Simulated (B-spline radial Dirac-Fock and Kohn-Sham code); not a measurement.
**Magnetic form factor of the 3d shell of At⁶⁵⁺**

System: the At⁶⁵⁺ ion, [Ar] 3d2.

Calculated with an atomic code on a B-spline grid, using Dirac-Fock orbitals of the configuration average with a finite nucleus. ⟨j_K⟩ is the integral of the 3d radial density with the spherical Bessel function j_K(4πsr), s = sin θ/λ.

```
s (Å⁻¹)    ⟨j0⟩    ⟨j2⟩    ⟨j4⟩
      0  1.0000  0.0000  0.0000
    0.1  0.9983  0.0007  0.0000
   0.12  0.9976  0.0010  0.0000
   0.14  0.9967  0.0013  0.0000
   0.17  0.9952  0.0019  0.0000
   0.21  0.9926  0.0029  0.0000
   0.26  0.9888  0.0045  0.0000
   0.32  0.9830  0.0068  0.0000
   0.39  0.9749  0.0100  0.0000
   0.48  0.9622  0.0150  0.0001
   0.59  0.9434  0.0224  0.0002
   0.72  0.9169  0.0326  0.0004
   0.88  0.8784  0.0473  0.0010
   1.08  0.8226  0.0680  0.0021
   1.32  0.7468  0.0951  0.0044
```

Radial moments of the shell: ⟨r²⟩ = 0.02271, ⟨r⁴⟩ = 0.0008579, ⟨r⁶⟩ = 4.862e-05 in powers of bohr.
